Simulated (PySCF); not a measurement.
# C2H4OZn

C2H4OZn is a small molecule, neutral, singlet. The structure, one conformer, was relaxed in the gas phase by PBE0-D3(BJ)/def2-SVP. No frequency run checks that it is a minimum.

SMILES: C=[CH][Zn][OH]

Coordinates in Å:
```
O1     -1.437   -2.096   -1.416
Zn2    -0.346   -0.974   -0.579
C3      0.719    0.324    0.346
C4      0.252    1.486    0.821
H5     -1.034   -2.891   -1.776
H6      1.787    0.123    0.512
H7     -0.794    1.796    0.716
H8      0.898    2.202    1.347
```

Shieldings: GIAO PBE0/pcSseg-2. Shifts are against computed references at the same level: C TMS (σ 184.1 ppm), H TMS (σ 31.24 ppm). Core levels by delta-SCF with SCAN, pcX-2 on the ionised atom and pcseg-1 elsewhere, spin-free X2C; from the vacuum level, for chosen atoms.

Task: Give the shieldings and core levels atom by atom.

Result: 
| atoms | bonded to | σ (ppm) | δ (ppm) | core level (eV) |
| --- | --- | --- | --- | --- |
| O1 | 1 Zn + 1 H | 321.3 | - | 1s 537.15 |
| Zn2 | 1 C + 1 O | 1631.0 | - | - |
| C3 | 1 C + 1 Zn + 1 H | 37.8 | 146.3 | 1s 290.06 |
| C4 | 1 C + 2 H | 32.7 | 151.4 | 1s 290.42 |
| H5 | 1 O | 30.86 | 0.38 | - |
| H6 | 1 C | 24.95 | 6.30 | - |
| H7 | 1 C | 25.06 | 6.18 | - |
| H8 | 1 C | 24.55 | 6.69 | - |

Values are those of this one static structure; atoms that internal rotation interchanges would show their mean in an NMR spectrum.

The core-hole states of C3, C4 are spin-contaminated (⟨S²⟩ 0.82, 0.79 against 0.75 for a pure doublet), so those values and differences from them are less sure.

Task: Which of C3, C4 holds its core electrons tightest, and by how much against the loosest?

Result: C4 (bonded to 1 C + 2 H), by 0.36 eV over C3 (bonded to 1 C + 1 Zn + 1 H).

Task: By CAM-B3LYP/def2-SVPD (TDDFT singlets, Tamm-Dancoff triplets, ionisation by delta-SCF), where does absorption start, and what does vertical ionisation take?

Result: The first singlet with intensity lies at 6.18 eV (f 0.027); what lies below it is dark. The lowest singlet lies at 6.05 eV (f 0.000), the strongest of the first 6 at 6.85 eV (f 0.340), the lowest triplet at 4.16 eV; vertical ionisation takes 10.14 eV.

The 3 runs behind this took 100 s in all, one thread each of Arm Neoverse V1 on a shared host, launched as `OMP_NUM_THREADS=1 python cluster_run.py task.json out`.
